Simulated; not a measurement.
Results of a calculation; reference values are marked as such.
Species: the barium ion Ba2+. Configuration: [Xe].

Level of theory: Dirac Kohn-Sham, BP86, spin-unpolarised, spherical densities, finite nucleus; Fermi nuclear charge, rms radius 4.8378 fm (a radial shooting solver on a logarithmic mesh with Libxc functionals).

Energy parts (eV):
part                      energy
total                 -221493.76
kinetic                236428.40
electron-nucleus      -537940.59
Hartree                 85440.33
exchange-correlation    -5421.90

Orbitals (lengths in bohr, moments of r in powers of bohr; <r^-3> diverges for s and p1/2):
orbital  occ.  eigenvalue (eV)      <r^2>   <1/r>  <r^-3>
1s1/2       2        -37244.91  0.0008883   60.70       -
2s1/2       2        -5895.262    0.01415   14.25       -
2p1/2       2        -5554.301    0.01041   14.24       -
2p3/2       4        -5172.405    0.01168   12.99    6297
3s1/2       2        -1254.420    0.09731   5.121       -
3p1/2       2        -1111.232    0.09211   5.033       -
3p3/2       4        -1037.425    0.09985   4.724    1247
3d3/2       4        -786.0599    0.08261   4.585   202.6
3d5/2       6        -770.3287    0.08482   4.506   185.5
4s1/2       2        -256.1721     0.5125   2.103       -
4p1/2       2        -204.1164     0.5525   1.998       -
4p3/2       4        -188.7201     0.5964   1.897   260.9
4d3/2       4        -103.6890     0.7338   1.671   34.38
4d5/2       6        -101.0726     0.7522   1.646   31.20
4f5/2       0         -10.5495      2.967  0.9675   2.561
4f7/2       0         -10.3692      3.055  0.9564   2.480
5s1/2       2         -46.0550      2.991  0.8106       -
5p1/2       2         -32.4679      3.825  0.7112       -
5p3/2       4         -30.3399      4.154  0.6776   35.85
5d3/2       0         -13.0066      8.720  0.4648   2.599
5d5/2       0         -12.8116      8.939  0.4586   2.354
6s1/2       0         -12.1253      17.30  0.3272       -

The highest occupied level is 5p3/2 at -30.340 eV. For comparison, the ionisation energy in NIST's Atomic Spectra Database is 35.844 eV (measured). In exact Kohn-Sham theory the highest level is minus the ionisation energy, but local and semilocal functionals leave it too shallow, through self-interaction and a potential that decays too fast; potentials with the right tail come closer. The electron density at the nucleus is 3.229e+05 e/bohr^3. Summed over all electrons, <r^2> = 43.93 bohr^2, which gives a Langevin (diamagnetic) susceptibility term of -34.8 x 10^-6 cm^3/mol. The density falls to 0.001 e/bohr^3 at r = 3.73 bohr.

Run on one thread of a shared host, so times are rough (Arm Neoverse V2): 0.14 s of CPU time, 0.14 s wall, 15 iterations on 2299 mesh points.
